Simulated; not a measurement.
Input:

Input:
```yaml
crystal:
  periodic: [false, false, false]
  atoms:
    - {symbol: O, position_ang: [-0.00000000, -0.00000000, -1.57305499]}
    - {symbol: Sn, position_ang: [0.00000000, 0.00000000, 0.30243482]}
    - {symbol: H, position_ang: [-0.00000000, -0.00000000, -2.53730097]}
basis:
  gaussian:
    orbitals: def2-TZVP
hamiltonian:
  xc: {name: PBE0}
total_charge: 1
relax: {f_tol: 0.003, max_steps: 100}
```

Problem. Predict the final energy.

Solution. -289.84071 Eh (PBE0/def2-TZVP). The basis has 87 functions.

It need not be the lowest isomer of its formula.
